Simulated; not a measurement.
An input meant for HgO2⁻ (charge -1, doublet).

```yaml
crystal:
  periodic: [false, false, false]
  atoms:
    - {symbol: Hg, position_ang: [0.000043, 0.000149, 0.000051]}
    - {symbol: O, position_ang: [-1.315630, -0.291798, 1.387022]}
    - {symbol: O, position_ang: [1.315587, 0.291649, -1.387073]}
basis:
  gaussian: {orbitals: def2-SVPD}
total_charge: -3
magnetization: {spin_polarized: true, initial_magnetization: 1}
hamiltonian: {xc: {name: r2SCANh}}
accuracy: high
scf: {omitted_lower_state_checks: [starts]}
output: {forces: true}
```

```sh
$ dft run in.yaml --threads 4 --pin off --events-out ev --progress --plain --max-ram 3916MiB
```

Shortened log:

```
Functional definition: r2SCANh
1502 factors; integrals over basis functions are off by at most 3.5e-9 eV
mean field evaluation 1: about -8041.6199 eV, gradient 1.6e2 eV
mean field evaluation 2: about -8033.5562 eV, gradient 2.0e2 eV
mean field evaluation 4: about -8238.6067 eV, gradient 5.3e1 eV
mean field evaluation 8: about -8250.9975 eV, gradient 1.5e0 eV
mean field evaluation 16: about -8251.1255 eV, gradient 1.2e-2 eV
mean field evaluation 32: about -8251.1255 eV, gradient 5.8e-7 eV
mean field -8251.12552977 eV, -303.2232704054 hartree, gradient 4.8e-8 eV, S^2 0.757363; 0 other end points of the search recorded, 0 dependent functions left out
reference -8251.12553397 eV, -303.2232705596 hartree; 20, 19 occupied and 61, 62 virtual orbitals, 1502 factors
Total energy: -8251.12553397 eV, -303.2232705596 hartree
Atom 0 at     0.000043     0.000149     0.000051 Å, force    -0.000611    -0.000270     0.000552 eV/Å
Atom 1 at    -1.315630    -0.291798     1.387022 Å, force    -1.167451    -0.258804     1.230891 eV/Å
Atom 2 at     1.315587     0.291649    -1.387073 Å, force     1.168062     0.259073    -1.231442 eV/Å
Dipole moment:    -0.000014     0.000285     0.000214 e Å
Checks for a lower state left out: starts
```

Task: Something in this input is off. What?

Result: The charge is far from what the species holds (-3 typed, -1 meant). The calculation finished and met its thresholds. The result belongs to that input, not to the species as meant.

The calculation behind this (3 atoms in its input) took 11 s (wall time) on 4 threads of Arm Neoverse V1. The host was shared with other jobs. The program was a development build.
